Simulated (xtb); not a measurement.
CH$_{2}$NO (SMILES N[C]=O), doublet, geometry from GFN2-xTB.

Here is a job for xtb.
```
$ xtb mol.xyz --gfn 1 --uhf 1 --etemp 5000 --json

# file mol.xyz
5

O     -0.26239492     1.20792016    -0.01400583
C     -0.41467571     0.01679901     0.00061495
N      0.43485650    -0.99377497     0.01109142
H      0.09501155    -1.93993374     0.02313653
H      1.44820656    -0.86779678     0.00758046
```

Q: What does this run give for the total energy (a free energy at this electronic temperature), dipole moment, partial charges (Mulliken, not CM5) in atom order?

A: 
```
Quantity                                                                                            Result
-----------------------------------------------------------  ---------------------------------------------
total energy (a free energy at this electronic temperature)                                  -11.018952 Ha
dipole moment                                                                                       4.86 D
partial charges in atom order                                O1 -0.46, C2 0.38, N3 -0.39, H4 0.22, H5 0.24
```
